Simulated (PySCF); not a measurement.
H4GaP (SMILES [PH2][GaH2]), singlet, geometry from GFN2-xTB (such geometries of metal compounds can be far from the true shape).

Input for PySCF:
```python
from pyscf import gto, scf, dft
from pyscf.prop import polarizability

mol = gto.Mole()
mol.atom = '''
    Ga    0.079957   -0.344745   -0.667919
    H    -1.093462   -0.798654   -1.647957
    H     1.479729   -0.679029   -1.360199
    P    -0.204501    0.614461    1.435881
    H    -0.847590    1.715753    0.850437
    H     1.050172    1.232110    1.324999
'''
mol.basis = '6-31g*'
mol.charge = 0
mol.spin = 0
mol.verbose = 4
mol.build()

mf = dft.RKS(mol)
mf.xc = 'camb3lyp'
mf.kernel()
alpha = mf.Polarizability().polarizability()[2, 2]
print('alpha_zz =', alpha)
```

Q: What does this run give for the HOMO-LUMO gap, polarisability along z, Mulliken (on the basis functions themselves) charges in atom order, number of basis functions?

A: 
- HOMO-LUMO gap: 7.92 eV
- polarisability along z: 63.5 bohr³
- Mulliken (on the basis functions themselves) charges in atom order: Ga1 -0.12, H2 0.03, H3 0.03, P4 0.01, H5 0.02, H6 0.02
- number of basis functions: 58

Q: Roughly what does it cost on one core?

A: roughly 30 core-seconds.
